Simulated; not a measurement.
Reactions of CH₅BClFSi, SMILES `C[SiH2]B(F)Cl`.

Isolated molecules relaxed with PBE0-D4/def2-TZVP; ΔE leaves out vibrations. CCSD(T)/CBS is the MP2 limit (def2-TZVPP, def2-QZVPP) plus CCSD(T) − MP2 in def2-TZVPP, frozen cores. This one scheme is used for every species. Functionals use def2-TZVPP. Each species was taken in one conformer, which may not be the lowest.

| reaction | ωB97M-V (kJ/mol) | CCSD(T)/CBS(def2) (kJ/mol) |
| --- | --- | --- |
| `C[SiH2]B(F)Cl` + `COBF` → `COBB(F)Cl` + `C[SiH2]F` | 15 | 11 |
| `C[SiH2]B(F)Cl` + NH₃ → `NB(F)Cl` + `C[SiH3]` | -143 | -136 |
| `C[SiH2]B(F)Cl` + `OC(F)(F)F` → `FB(Cl)OC(F)(F)F` + `C[SiH3]` | -124 | -119 |
| `C[SiH2]B(F)Cl` + `OB(F)[SiH3]` → `C[SiH2]B(F)F` + `OB([SiH3])Cl` | -11 | -12 |
| `C[SiH2]B(F)Cl` + `SBS` → `FB(S)Cl` + `C[SiH2]BS` | 3 | 3 |
| `C[SiH2]B(F)Cl` + NH₃ → `C[SiH2]B(N)F` + HCl | -33 | -32 |
| `C[SiH2]B(F)Cl` + H₂S → `FB(S)Cl` + `C[SiH3]` | -86 | -82 |
| `C[SiH2]B(F)Cl` → `B[Si](C)(F)Cl` | 0 | -4 |
| `C[SiH2]B(F)Cl` + CH₃OH → `COB(F)Cl` + `C[SiH3]` | -161 | -156 |
| `C[SiH2]B(F)Cl` → `BC[SiH](F)Cl` | -43 | -45 |

Largest T1 diagnostic: 0.014, for `SBS`.

Wall times of runs on species here: PBE0-D4/def2-TZVP vibrational analysis (19 runs), 1.5 s to 2.6 min each. They ran on 2 to 4 threads of various AMD EPYC, Arm Neoverse and Intel Xeon processors (where recorded), plus one NVIDIA H100 GPU for one of the runs. Some shared hosts and GPUs; development build.
